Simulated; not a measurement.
Values are calculated unless marked as measured or tabulated.
Ar16+, configuration [He] (the NIST ground configuration).

Code: a radial shooting solver on a logarithmic mesh with Libxc functionals. Model: scalar-relativistic Kohn-Sham, r2SCAN, spin-polarised, spherical densities, finite nucleus; meta-GGA in the generalised Kohn-Sham scheme; Fermi nuclear charge, rms radius 3.4274 fm.

Energy parts (eV):
part                      energy
total                  -8551.383
kinetic                 8623.241
electron-nucleus      -17475.040
Hartree                  603.690
exchange-correlation    -303.274

Orbitals (lengths in bohr, moments of r in powers of bohr):
\begin{tabular}{lrrrrr}
orbital & occ. & eigenvalue (eV) & <r^4> & <r> & <r^2> \\ \hline
1s & 2 & -4024.988 & 0.0002340 & 0.08468 & 0.009607 \\
\end{tabular}

The highest occupied level is 1s at -4025.0 eV. The density falls to 0.001 e/bohr^3 at r = 0.43 bohr. For comparison, the ionisation energy in NIST's Atomic Spectra Database is 4120.7 eV (theoretical). In exact Kohn-Sham theory the highest level is minus the ionisation energy, but local and semilocal functionals leave it too shallow, through self-interaction and a potential that decays too fast; potentials with the right tail come closer. Summed over all electrons, <r^2> = 0.01921 bohr^2, which gives a Langevin (diamagnetic) susceptibility term of -0.0152 x 10^-6 cm^3/mol.

Timing: the run behind this took 0.04 s (wall time) on one thread (processor not recorded).
